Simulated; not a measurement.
Values are calculated unless marked as measured or tabulated.
Species: neutral meitnerium. Configuration: [Rn] 5f14 6d7 7s2 (a chosen configuration; the ground configuration is not known). Level of theory: Dirac Kohn-Sham, BLYP, spin-unpolarised, spherical densities, finite nucleus; open shells fill j = l - 1/2 first; Fermi nuclear charge, rms radius 6.02 fm (estimated from 0.836 A^(1/3) + 0.57 fm) (a radial shooting solver on a logarithmic mesh with Libxc functionals).

Normalised radial functions P(r) = r R(r) (large component), r in bohr:

r           7s1/2    6d3/2
0.000631   0.0347   0.0000
0.000862   0.0407   0.0001
0.001178   0.0470   0.0001
0.001622   0.0532   0.0002
0.002216   0.0582   0.0004
0.003027   0.0608   0.0007
0.004135   0.0590   0.0014
0.005649   0.0503   0.0028
0.007718   0.0322   0.0057
0.01054    0.0032   0.0114
0.01452   -0.0353   0.0227
0.01984   -0.0713   0.0428
0.0271    -0.0864   0.0763
0.03702   -0.0577   0.1237
0.05058    0.0203   0.1738
0.0691     0.1042   0.1919
0.0944     0.1038   0.1246
0.13      -0.0311  -0.0544
0.1776    -0.1598  -0.2352
0.2426    -0.0681  -0.2134
0.3315     0.1750   0.0851
0.4528     0.1746   0.3721
0.6186    -0.1587   0.2513
0.8452    -0.3405  -0.2440
1.164     -0.0340  -0.7006
1.59       0.4530  -0.8054
2.172      0.6962  -0.6305
2.968      0.6013  -0.3733
4.054      0.3489  -0.1701
5.539      0.1359  -0.0572
7.567      0.0325  -0.0128

7s1/2: eigenvalue -7.878 eV, 6 radial nodes at r = 0.0109, 0.0472, 0.123, 0.265, 0.542, 1.19 bohr, <r> = 2.72 bohr, 90 % of the charge inside 4.03 bohr. 6d3/2: eigenvalue -6.907 eV, 3 radial nodes at r = 0.120, 0.308, 0.735 bohr, <r> = 1.90 bohr, 90 % of the charge inside 2.94 bohr.

The run behind this took 0.28 s of wall time on one thread (processor not recorded).
